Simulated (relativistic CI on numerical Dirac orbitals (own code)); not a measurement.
## Np6+: N4,5 absorption edge

Computed with this model: Dirac-Coulomb-Breit CI, separate exchange-only KLI orbitals for each configuration, QED by a radiative potential, valence Slater integrals scaled by 0.8, multiplet model of core-to-valence dipole absorption; configurations [Rn] 5f → [Kr] 4d9 4f14 5s2 5p6 5d10 5f2 6s2 6p6; 10 K; Lorentzian 3 eV and Gaussian 0.5 eV FWHM. Energies are those of the free ion, without screening or charge transfer. The branching ratio is the share of the lower-energy edge in the whole absorption, uncertain by about 0.02 where the edges overlap. S is read from ⟨S²⟩ = S(S + 1).

free ion: ground-state S = 0.50, centroid 793.98 eV, branching ratio 0.686. Peaks (eV, height): 780.5 (100), 823.5 (45).

The statistical ratio of this edge is 3/5 = 0.600. Values above it arise where the holes sit mainly in the j = l + 1/2 valence subshell or the ground state has high spin; values below it where core-valence Coulomb terms move weight to the upper edge, as in nearly empty shells. At deep edges of heavy elements the radial integrals of the two core levels differ, which raises the baseline.

Strongest unbroadened transitions for free ion:

```csv
Energy (eV),Relative strength
778.92,25.6
779.52,26.4
779.77,5.1
779.95,4.7
780.00,100.0
780.26,42.2
780.32,72.5
780.90,59.6
781.00,24.1
781.37,44.6
823.22,60.3
823.32,40.6
823.91,21.7
824.23,31.1
824.52,8.3
824.54,8.8
824.85,7.1
826.03,8.4
```
